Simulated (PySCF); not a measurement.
**What settings do to a single point of Ra(CN)2**

The sound run of Ra(CN)2 (singlet) uses PySCF 2.14.0, RKS TPSS, Ra CRENBL with ECP78, C def2-SVP, N def2-SVP; non-relativistic Hamiltonian with scalar-relativistic core potentials where named; density fitting; no spin-orbit coupling, grid (50, 194), threshold 1e-8 Eh and 55 cycles, at the relaxed geometry:

```xyz
5

Ra   -0.5236   -1.0828    0.0000
C     0.0842    0.1740    2.3570
N     0.2744    0.5675    3.4523
C     0.0842    0.1740   -2.3570
N     0.2744    0.5675   -3.4523
```

There Ra1 has a Mulliken charge of 1.29 e and the dipole about the centre of mass is 10.03 D. Each run below changes one thing and starts from free metal ions and neutral atoms unless it says otherwise; with 55 cycles, smearing, a level shift and second-order steps follow where DIIS fails, and their cycles count. Energy shifts count from the sound run.

| change | outcome | cycles | energy shift (eV) | largest force component (eV/Å) | charge on Ra1 (e) | dipole about the centre of mass (D) |
| --- | --- | --- | --- | --- | --- | --- |
| start from a density of up to 30 smeared cycles (not counted) | converged | 7 | 0.0000 | 0.00 | 1.29 | 10.03 |
| threshold 0.001 | converged | 9 | 0.0004 | 0.03 | 1.29 | 10.07 |

(1) One further run converged with energy shift (eV) -0.0168, largest force component (eV/Å) 0.04, charge on Ra1 (e) 1.29, dipole about the centre of mass (D) 10.05. Which change was it?
A. all coordinates × 0.94
B. spin (2S) set to 8, limit 57 cycles
C. grid (30, 86)

(2) And the other changes listed?

Unsound on purpose, so not properties of the compound: spin (2S) set to 8, limit 57 cycles.

Forces carry noise of the integration grid, about 0.01 to 0.03 eV/Å.

No frequency check is given that shows the relaxed geometry to be a minimum.

## Answers

(1) C.

(2) 
```json
{"change": "all coordinates × 0.94", "outcome": "converged", "cycles": "12", "energy shift (eV)": "0.86", "largest force component (eV/Å)": "9.20", "charge on Ra1 (e)": "1.28", "dipole about the centre of mass (D)": "9.06"}
{"change": "spin (2S) set to 8, limit 57 cycles", "outcome": "converged", "cycles": "16", "energy shift (eV)": "21.14", "largest force component (eV/Å)": "15.65", "charge on Ra1 (e)": "0.34", "dipole about the centre of mass (D)": "0.57"}
```

Time and hardware: 7 timed runs behind this (inputs of 5 atoms) took 2.6 to 91 s of wall time each (median 3.8 s), on 2 threads of Arm Neoverse V1. The hosts were shared, so the times are rough.
